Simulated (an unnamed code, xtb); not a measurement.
One start relaxed at several levels (xtb for GFN2-xTB, else the unnamed code in def2-TZVP; the unnamed code runs restricted): F3H5Si3 (intended: SMILES F[SiH](F)[Si@H](F)[SiH3]), H10 moved onto Si2.

```xyz
11

F      1.0993     2.0220    -0.7453
Si     0.5041     0.6106    -1.4501
F      1.7930    -0.3662    -1.9271
Si    -0.7472    -0.4884     0.0362
F     -2.0342     0.4877     0.5199
Si     0.5082    -0.9994     1.8097
H     -0.3146     0.9530    -2.6224
H     -1.2650    -1.7224    -0.5728
H     -0.3079    -1.7230     2.7957
H     -0.2625     0.9872    -0.2536
H      1.0268     0.2387     2.4099
```
Charge 0, spin multiplicity 1.

Bonds are judged by distance (1.2 times the sum of covalent radii, 1.32 for bridging hydrogen, 1.5 where pieces are held stiffly; atoms across a flat four-ring of two O, N, S or halogen bridges, and doubly bridged s-block atoms, are not joined).

```tsv
level	first stationary point	lowering from it (kcal/mol)	final structure	point group	F–Si bonds (Å)	Si–Si bonds (Å)	Si–H bonds (Å)	lowest mode (cm⁻¹)	rough cost (core-s, shared machine)
GFN2-xTB	minimum of the loosely bound pieces	0.0	complex of FH3Si2 + F2H2Si (closest contact F···Si 3.0 Å), F[SiH2]F.F[SiH]=[SiH2]	C1	1.596 to 1.633	2.226	1.441 to 1.494	26	-
PBE	minimum	0.0	F[SiH2][SiH2][SiH](F)F	C1	1.612 to 1.624	2.354 to 2.355	1.492 to 1.498	23	300
PBE0	minimum	0.0	F[SiH2][SiH2][SiH](F)F	C1	1.592 to 1.605	2.344 to 2.346	1.481 to 1.489	24	600
```

GFN2-xTB: Another start of this set ends 32.7 kcal/mol lower at this level (the intended structure, SMILES F[SiH](F)[Si@H](F)[SiH3]; C1).
GFN2-xTB: Distances between the pieces and their soft modes are only loosely converged.
PBE: The intended structure (SMILES F[SiH](F)[Si@H](F)[SiH3]) lies 2.17 kcal/mol higher at this level.
PBE0: The intended structure (SMILES F[SiH](F)[Si@H](F)[SiH3]) lies 2.41 kcal/mol higher at this level.
